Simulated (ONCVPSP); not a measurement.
What one change does to a pseudopotential (Ac (Z = 89), ONCV)

* Element: actinium (Ac)
* Generator: ONCVPSP 4.0.1
* Type: optimised norm-conserving Vanderbilt (ONCV)
* Functional: LDA (Perdew-Wang 92)
* Relativity: fully relativistic
* Frozen core: [Xe] 4f14 5d10
* Valence charge: 11
* Reference configuration: 6s2 6p6 6d1 (charge +2)
* Partial waves: 6s: rc 2.55 bohr, ncon 5, nbas 9, qcut 5 1/bohr, 2 projectors, debl 2.6 Ha; 6p: rc 2.00 bohr, ncon 3, nbas 6, qcut 3.7 1/bohr, 2 projectors, debl 0.5 Ha; 6d: rc 4.00 bohr, ncon 4, nbas 9, qcut 3.4 1/bohr, 1 projector; f scattering state at 0.19 Ha: rc 4.20 bohr, ncon 4, nbas 7, qcut 2.5 1/bohr, 1 projector
* Local potential: polynomial inside 1.25 bohr (lpopt 5, dvloc0 6 Ha)
* Core correction: Teter function, fcfact 4, rcfact 1.65

Open shells are filled in proportion to 2j + 1.

In the s channel the program set the typed energies aside and used -1.953, 0.050 Ha. In the p channel the program set the typed energies aside and used -1.134, 0.250 Ha (j = l + 1/2; the other j can differ). In the f channel the program set the typed energies aside and used -0.442 Ha (j = l + 1/2; the other j can differ).

Change: p: rc 2.76.

Cutoffs: the cutoffs (Ha) at which the residual kinetic energy of the hardest occupied pseudo-wave falls to 1 and 0.1 mHa per electron; they do not see the model core or the augmentation charge, which bear on the density cutoff. Errors are all-electron minus pseudo energies relative to the spin-unpolarised reference configuration.

Question: What does the change do?

Answer: The potential gets softer (22 Ha and 40 Ha → 9.4 Ha and 11 Ha); both files keep a bound ghost (s); of the 3 tests that both files solve, the error grows in 0 and shrinks in 1 by more than 15 % and 0.3 meV (median size 9.4 → 8.1 meV). A larger radius leaves more room for a smooth pseudo-wave, so fewer plane waves are needed.

| quantity | base | changed |
| --- | --- | --- |
| cutoff, loose | 22 Ha | 9.4 Ha |
| cutoff, tight | 40 Ha | 11 Ha |
| loose cutoff by channel | s 9.4 Ha, p 22 Ha, d 3.8 Ha | s 9.4 Ha, p 4.8 Ha, d 3.8 Ha |
| bound ghosts | s | s |
| GHOST(+) flags under 300 eV | f7/2 at 9.4 eV, f5/2 at 10.0 eV, p3/2 at 55.3 eV, p1/2 at 78.3 eV | f7/2 at 9.4 eV, f5/2 at 10.0 eV, p3/2 at 28.0 eV, p1/2 at 48.4 eV |
| tests with a reliable result | 3 of 4 | 3 of 4 |
| error for 6s2 6p6 6d1 7s2, meV [ΔE -17.96 eV] | -9.4 | -8.1 |
| error for 6s2 6p6 6d1 7s1, meV [ΔE -11.51 eV] | -3.6 | -3.0 |
| error for 6s2 6p6 6d0, meV [ΔE 17.21 eV] | -17 | -16 |
| s: phases at 2.59 bohr within 0.05 rad from the reference energy up to (Ha; the scan ends near 5) | 4.1 | 4.1 |
| d5/2: phases at 4.06 bohr within 0.05 rad from the reference energy up to (Ha; the scan ends near 5) | -0.0 | -0.0 |
| d3/2: phases at 4.06 bohr within 0.05 rad from the reference energy up to (Ha; the scan ends near 5) | 0.0 | 0.0 |
| f7/2: phases at 4.25 bohr within 0.05 rad from the reference energy up to (Ha; the scan ends near 5) | -0.4 | -0.4 |
| f5/2: phases at 4.25 bohr within 0.05 rad from the reference energy up to (Ha; the scan ends near 5) | -0.4 | -0.4 |
| rms error of d²Exc/dni dnj with the model core, mHa | 2.44 | 2.40 |

 A true bound ghost makes a file unfit for plane-wave use even where its test errors are small: the radial tests pick states by their node count and pass the ghost by.

Timing: of two timed runs behind this, the shorter took 7.7 s of wall time and the longer 7.9 s, on one thread (processor not recorded).
